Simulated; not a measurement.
Task: Calculated with a radial shooting solver on a logarithmic mesh with Libxc functionals: scalar-relativistic Kohn-Sham, PBE, spin-unpolarised, spherical densities, finite nucleus; Fermi nuclear charge, rms radius of each element as measured or else 0.836 A^(1/3) + 0.57 fm. Response by self-consistent Sternheimer equations with the Hartree and adiabatic LDA kernel, the relativistic mass of each level held fixed and spin-orbit coupling left out. For heavy and open-shell atoms this level of theory can miss by tens of per cent. Estimate the static dipole polarisabilities of Lr2+ ([Rn] 5f14 7s1) and Ru+ ([Kr] 4d7) and the C6 coefficients of the three pairs.

Result: alpha = 23.72 and 16.99 bohr^3; C6 = 168.2 (Lr2+-Lr2+), 134.4 (Lr2+-Ru+), 108.5 (Ru+-Ru+) hartree bohr^6.

Time and hardware: of two timed runs behind this, the shorter took 0.55 s of wall time and the longer 1.1 s, on one thread (processor not recorded).
